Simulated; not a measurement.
Compare A (`C=C1[SiH2]CB1F`) with its isomer B (`C=C=C([SiH3])BF`).

Computed with an electronic-structure code on PBE0-D4/def2-TZVP structures; ΔE is electronic, products minus reactants. CCSD(T)/CBS adds triple-zeta CCSD(T) − MP2 to the extrapolated MP2 energy (def2 sets, frozen cores). DFT in def2-TZVPP. B3LYP here is the variant with VWN-RPA as its local correlation; programs differ in this. One conformer a species, not always the lowest.

A:

```xyz
12

C    -0.9690    1.1390   -1.5592
C    -0.4146    0.4331   -0.5748
Si    0.5249    0.6720    1.0352
C     0.7368   -1.2059    0.8992
B    -0.2557   -1.1065   -0.3291
F    -0.8857   -2.0970   -0.9445
H    -1.4391    0.6523   -2.4126
H    -0.9794    2.2269   -1.5735
H    -0.3177    1.1268    2.1746
H     1.7677    1.4914    0.9946
H     0.4804   -1.8731    1.7226
H     1.7514   -1.4591    0.5675
```

B:

```xyz
12

C     1.609    0.302    1.722
C     0.758    0.024    0.783
C    -0.101   -0.261   -0.164
Si   -1.142    1.103   -0.918
B    -0.203   -1.734   -0.609
F    -1.065   -2.055   -1.567
H     1.316    0.272    2.766
H     2.633    0.568    1.484
H    -0.801    2.394   -0.269
H    -0.877    1.192   -2.377
H    -2.584    0.808   -0.716
H     0.456   -2.613   -0.135
```

**Question.** Which is lower in electronic energy at CCSD(T)/CBS, and by how much? (Estimate.)

**Answer.** The program gave: A, by 18.2 kcal/mol.

**Question.** Give E(B) − E(A) in kcal/mol with B3LYP, ωB97M-V, B2PLYP, r2SCAN-D4, CCSD/def2-TZVPP, PBE0-D4, MP2/def2-TZVPP. (Estimate.)

**Answer.** The program gave: B3LYP 13.6, ωB97M-V 18.2, B2PLYP 15.2, r2SCAN-D4 17.5, CCSD/def2-TZVPP 17.4, PBE0-D4 20.5, MP2/def2-TZVPP 18.6. None reverses the order clearly.

Largest T1 diagnostic: 0.014.

From PBE to PBE0 (25 % exact exchange), in def2-TZVPP and without D4, E(B) − E(A) moves by +2.1 kcal/mol. In def2-TZVPP, CCSD(T) changes the Hartree–Fock value by +5.8 kcal/mol (the triples alone add +0.1 kcal/mol) and MP2 changes it by +6.8 kcal/mol.

Wall-clock times of runs on species here (12 atoms): PBE0-D4/def2-TZVPP single point (2 runs), 3.7 to 3.8 s each; r2SCAN-D4/def2-TZVPP single point (2 runs), 6 to 6.5 s each; wB97M-V/def2-TZVPP single point (2 runs), 15 s each; PBE0-D4/def2-TZVP relaxation (2 runs), 72 to 96 s each; CCSD(T)/def2-TZVPP single point (2 runs), 4.5 to 4.8 min each. They ran on 4 threads of Arm Neoverse V1 or Arm Neoverse V2. The hosts were shared, and the program was a development build.
